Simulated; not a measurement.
```yaml
crystal:
  periodic: [false, false, false]
  atoms:
    - {symbol: C, position_ang: [-0.983879, 1.352725, -1.354115]}
    - {symbol: Al, position_ang: [-0.326834, 0.667214, 0.509135]}
    - {symbol: C, position_ang: [1.479231, 0.990879, 1.017328]}
    - {symbol: As, position_ang: [-0.088749, -1.946213, -0.011365]}
    - {symbol: H, position_ang: [-0.282720, 1.001619, -2.057186]}
    - {symbol: H, position_ang: [-1.188679, 2.287545, -1.300656]}
    - {symbol: H, position_ang: [-2.101439, 0.721325, -1.482178]}
    - {symbol: H, position_ang: [-1.433221, 0.449472, 1.702142]}
    - {symbol: H, position_ang: [1.574243, 2.142900, 1.367755]}
    - {symbol: H, position_ang: [1.935629, 0.417278, 1.868478]}
    - {symbol: H, position_ang: [2.179316, 0.757955, 0.122835]}
    - {symbol: H, position_ang: [0.266489, -2.987912, 1.288359]}
    - {symbol: H, position_ang: [0.679486, -2.605064, -0.960079]}
    - {symbol: H, position_ang: [-1.523219, -2.716518, -0.336797]}
basis:
  gaussian: {orbitals: "6-311G**", point_charges: [{charge: -1.00, position_ang: [6.242, 0.654, 0.034]}]}
hamiltonian: {xc: {name: r2SCAN50}, dispersion: d3bj}
output: {forces: true}
```

```sh
$ dft run in.yaml --threads 4 --pin off --events-out ev --progress --plain --max-ram 11315MiB
```

(1) How does the program answer? (An estimate is asked.)

Results:

(1) Computed: The input was rejected before any iteration.
```
Error: <dir> can't be read: No such file or directory (os error 2)
```
